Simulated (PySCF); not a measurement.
Geometry (Å), atoms numbered from 1 in this order:
```xyz
20

C     3.569    0.617    0.208
N     2.343   -0.048    0.538
C     1.306    0.218   -0.137
C    -0.028   -0.384    0.148
C    -0.810   -0.807   -1.112
Si   -2.632   -1.022   -0.651
N    -2.707    0.145    0.645
Si   -1.165    0.791    1.136
H     3.489    1.322   -0.646
H     3.937    1.174    1.086
H     4.345   -0.130   -0.028
H     1.333    0.949   -0.978
H     0.138   -1.250    0.812
H    -0.762   -0.003   -1.870
H    -0.371   -1.703   -1.580
H    -3.555   -0.697   -1.784
H    -2.959   -2.416   -0.208
H    -3.577    0.415    1.091
H    -0.957    2.220    0.731
H    -0.933    0.706    2.609
```

Geometry: PBE0-D3(BJ)/def2-SVP; GIAO absolute shieldings from PySCF 2.14, gas phase, non-relativistic, averaged over equivalent atoms.

At PBE0/pcSseg-1 (210 basis functions, 76 s wall time on 1 thread of an Arm Neoverse N1, shared host):
| atoms | σ (ppm) |
| --- | --- |
| C3 | 12.9 |
| C1 | 133.6 |
| C4 | 151.9 |
| C5 | 173.4 |
| N2 | -97.4 |
| N7 | 256.8 |
| Si6 | 368.9 |
| Si8 | 372.2 |
| H12 | 23.84 |
| H16 | 26.26 |
| H17 | 26.32 |
| H20 | 26.44 |
| H19 | 26.61 |
| H9/H10/H11 | 27.93 |
| H13 | 28.73 |
| H15 | 30.14 |
| H14 | 30.15 |
| H18 | 31.52 |

**Question.** Estimate the result of repeating the calculation with CAM-B3LYP/pcSseg-1.

**Answer.** 
| atoms | σ at CAM-B3LYP/pcSseg-1 | change |
| --- | --- | --- |
| C3 | 7.4 | -5.5 |
| C1 | 131.9 | -1.7 |
| C4 | 150.4 | -1.5 |
| C5 | 171.8 | -1.6 |
| N2 | -105.0 | -7.6 |
| N7 | 257.0 | +0.2 |
| Si6 | 363.3 | -5.6 |
| Si8 | 365.6 | -6.6 |
| H12 | 23.98 | +0.14 |
| H16 | 26.46 | +0.20 |
| H17 | 26.53 | +0.21 |
| H20 | 26.63 | +0.19 |
| H19 | 26.82 | +0.21 |
| H9/H10/H11 | 28.02 | +0.09 |
| H13 | 28.94 | +0.21 |
| H15 | 30.27 | +0.13 |
| H14 | 30.32 | +0.17 |
| H18 | 31.63 | +0.11 |

The largest change is at N2 (imine nitrogen). Cost: 210 basis functions, 96 s wall time on 1 thread of an Arm Neoverse N1, shared host. The order of the carbon signals is the same at both levels.
